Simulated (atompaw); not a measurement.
**Logarithmic derivatives: nitrogen (N), PAW (atompaw)**

atompaw 4.2.0.5 input, output lines left out:

```
N 7
LDA-PW scalarrelativistic loggrid 1500 logderivrange -3 5 201
2 2 0 0 0 0
2 0 1
2 1 4
0 0 0
c
v
v
2
2.30 1.80 1.65 2.15
y
-0.4
n
y
1.45
n
y
0.35
y
0.75
n
custom polynom2 7 10 vanderbiltortho besselshape
bessel
1.05
2.30
2.30
2.30
2.30
2.30
```

The phase is arctan(r·u′/u) with u = r·R(r), unwrapped; energies in Ry, scanned from -3 to 5 Ry. A pole is an energy at which the radial function vanishes at the test radius. The pseudo phase is shifted by a multiple of π to meet the all-electron one at the reference energy, and phase errors are pseudo minus all-electron; the curves can meet again beyond the range given. Levels narrower than the energy grid can be missing from the lists of poles.

For each channel, where are the poles, and over which energies does the pseudopotential scatter like the atom?

| channel | radius (bohr) | reference energy (Ry) | poles, all-electron | poles, pseudo | unbroken range about the reference energy with phases within 0.05 rad | phase error 1 Ry above the reference energy (rad) |
| --- | --- | --- | --- | --- | --- | --- |
| s | 2.30 | -1.39 | -1.02 | -1.02 | below 1.9 | +0.000 |
| p | 2.30 | -0.56 | -0.13 | -0.13 | the whole range | +0.001 |
| d | 2.30 | 0.35 | 4.00 | 4.04 | the whole range | +0.000 |

Phases in the p channel:

| E (Ry) | all-electron | pseudo |
| --- | --- | --- |
| -3.00 | 1.302 | 1.305 |
| -2.76 | 1.288 | 1.291 |
| -2.52 | 1.271 | 1.274 |
| -2.28 | 1.250 | 1.253 |
| -2.04 | 1.222 | 1.226 |
| -1.80 | 1.185 | 1.189 |
| -1.56 | 1.132 | 1.136 |
| -1.32 | 1.044 | 1.048 |
| -1.08 | 0.868 | 0.872 |
| -0.84 | 0.365 | 0.369 |
| -0.60 | -0.813 | -0.813 |
| -0.36 | -1.379 | -1.379 |
| -0.12 | -1.578 | -1.577 |
| 0.12 | -1.684 | -1.682 |
| 0.36 | -1.758 | -1.756 |
| 0.60 | -1.821 | -1.820 |
| 0.84 | -1.885 | -1.884 |
| 1.08 | -1.956 | -1.956 |
| 1.32 | -2.046 | -2.046 |
| 1.56 | -2.169 | -2.169 |
| 1.80 | -2.352 | -2.350 |
| 2.04 | -2.640 | -2.632 |
| 2.28 | -3.072 | -3.046 |
| 2.52 | -3.554 | -3.513 |
| 2.76 | -3.921 | -3.877 |
| 3.00 | -4.154 | -4.113 |
| 3.24 | -4.301 | -4.263 |
| 3.48 | -4.400 | -4.364 |
| 3.72 | -4.471 | -4.436 |
| 3.96 | -4.524 | -4.490 |
| 4.20 | -4.565 | -4.531 |
| 4.44 | -4.599 | -4.565 |
| 4.68 | -4.627 | -4.592 |
| 4.92 | -4.652 | -4.615 |

Time and hardware: the atompaw run behind this took 1.1 s (wall time) on one thread (processor not recorded).
